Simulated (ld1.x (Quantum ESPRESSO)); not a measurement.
mendelevium (Md) ultrasoft: all-electron and pseudo phase curves

| Quantity | Value |
| --- | --- |
| Element | Md |
| Generator | ld1.x (Quantum ESPRESSO) 7.5 |
| Type | ultrasoft |
| Functional | PBE |
| Relativity | scalar-relativistic |
| Frozen core | [Xe] 4f14 |
| Valence charge | 33 |
| Reference configuration | 5d10 5f13 6s2 6p6 6d0 7s2 7p0 |
| Partial waves | 6s (bound): rcut 1.75, rcutus 2.30 bohr; 7s (bound): rcut 1.75, rcutus 2.30 bohr; 6p (bound): rcut 2.10, rcutus 2.75 bohr; 7p (bound, empty): rcut 2.10, rcutus 2.75 bohr; 5d (bound): rcut 0.95, rcutus 1.00 bohr; 6d (bound, empty): rcut 0.95, rcutus 1.00 bohr; 5f (bound): rcut 1.30, rcutus 1.45 bohr; 5f channel at 0.55 Ry: rcut 1.30, rcutus 1.45 bohr |
| Local potential | all-electron potential smoothed inside 2.05 bohr (lloc = -1) |
| Core correction | a·sin(br)/r model core inside 0.50 bohr |
| Augmentation charge | PSQ, radius 0.80 bohr |

The phase is arctan(r·u′/u) with u = r·R(r), unwrapped; energies in Ry, scanned from -12 to 5 Ry. A pole is an energy at which the radial function vanishes at the test radius. The pseudo phase is shifted by a multiple of π to meet the all-electron one at the reference energy, and phase errors are pseudo minus all-electron; the curves can meet again beyond the range given. Levels narrower than the energy grid can be missing from the lists of poles.

Q: For each channel, where are the poles, and over which energies does the pseudopotential scatter like the atom?

A:

```
channel  radius (bohr)  reference energy (Ry)  poles, all-electron       poles, pseudo  unbroken range about the reference energy with phases within 0.05 rad  phase error 1 Ry above the reference energy (rad)
      s           3.02                  -0.30          -4.53, 1.81         -4.53, 1.82                                                              below 4.5                                             +0.001
      p           3.02                  -0.06          -1.73, 3.71  -2.89, -1.73, 2.99                                                            -1.9 to 0.7                                             -0.143
      d           3.02                  -0.03                 0.91                0.91                                                              below 3.2                                             +0.000
      f           3.02                  -0.40          -0.36, 3.83         -0.36, 3.83                                                        the whole range                                             +0.000
```

The ghost test of this file was not conclusive. Its overlap operator is not positive definite in a basis up to 400 Ry (lowest eigenvalue p -0.29), so the file is unfit for use: the generalised eigenproblem breaks down once the basis is large enough, and its test numbers describe a broken file.

Phases in the p channel:

| E (Ry) | all-electron | pseudo |
| --- | --- | --- |
| -12.00 | 1.473 | 4.615 |
| -11.76 | 1.472 | 4.614 |
| -11.52 | 1.471 | 4.613 |
| -11.28 | 1.470 | 4.612 |
| -11.04 | 1.468 | 4.611 |
| -10.80 | 1.467 | 4.609 |
| -10.56 | 1.466 | 4.608 |
| -10.32 | 1.465 | 4.607 |
| -10.08 | 1.463 | 4.606 |
| -9.84 | 1.462 | 4.604 |
| -9.60 | 1.460 | 4.603 |
| -9.36 | 1.459 | 4.601 |
| -9.12 | 1.457 | 4.600 |
| -8.88 | 1.456 | 4.598 |
| -8.64 | 1.454 | 4.597 |
| -8.40 | 1.452 | 4.595 |
| -8.16 | 1.450 | 4.593 |
| -7.92 | 1.448 | 4.591 |
| -7.68 | 1.446 | 4.589 |
| -7.44 | 1.444 | 4.587 |
| -7.20 | 1.442 | 4.585 |
| -6.96 | 1.439 | 4.583 |
| -6.72 | 1.437 | 4.580 |
| -6.48 | 1.434 | 4.578 |
| -6.24 | 1.431 | 4.575 |
| -6.00 | 1.428 | 4.572 |
| -5.76 | 1.424 | 4.569 |
| -5.52 | 1.421 | 4.566 |
| -5.28 | 1.417 | 4.563 |
| -5.04 | 1.412 | 4.559 |
| -4.80 | 1.407 | 4.555 |
| -4.56 | 1.402 | 4.551 |
| -4.32 | 1.396 | 4.547 |
| -4.08 | 1.389 | 4.543 |
| -3.84 | 1.382 | 4.538 |
| -3.60 | 1.373 | 4.535 |
| -3.36 | 1.362 | 4.538 |
| -3.12 | 1.348 | 4.568 |
| -2.88 | 1.330 | 0.919 |
| -2.64 | 1.302 | 1.238 |
| -2.40 | 1.253 | 1.214 |
| -2.16 | 1.111 | 1.074 |
| -1.92 | -0.792 | -0.805 |
| -1.68 | -1.614 | -1.618 |
| -1.44 | -1.717 | -1.722 |
| -1.20 | -1.768 | -1.772 |
| -0.96 | -1.807 | -1.810 |
| -0.72 | -1.845 | -1.847 |
| -0.48 | -1.887 | -1.889 |
| -0.24 | -1.941 | -1.941 |
| 0.00 | -2.013 | -2.013 |
| 0.24 | -2.120 | -2.122 |
| 0.48 | -2.294 | -2.308 |
| 0.72 | -2.607 | -2.665 |
| 0.96 | -3.143 | -3.293 |
| 1.20 | -3.728 | -3.897 |
| 1.44 | -4.100 | -4.230 |
| 1.68 | -4.304 | -4.405 |
| 1.92 | -4.425 | -4.510 |
| 2.16 | -4.504 | -4.579 |
| 2.40 | -4.559 | -4.629 |
| 2.64 | -4.601 | -4.668 |
| 2.88 | -4.633 | -4.699 |
| 3.12 | -4.660 | -4.727 |
| 3.36 | -4.683 | -4.752 |
| 3.60 | -4.704 | -4.775 |
| 3.84 | -4.722 | -4.798 |
| 4.08 | -4.739 | -4.822 |
| 4.32 | -4.756 | -4.847 |
| 4.56 | -4.773 | -4.875 |
| 4.80 | -4.790 | -4.907 |

Time and hardware: the calculation behind this took 2.7 s of wall time on one thread (processor not recorded).
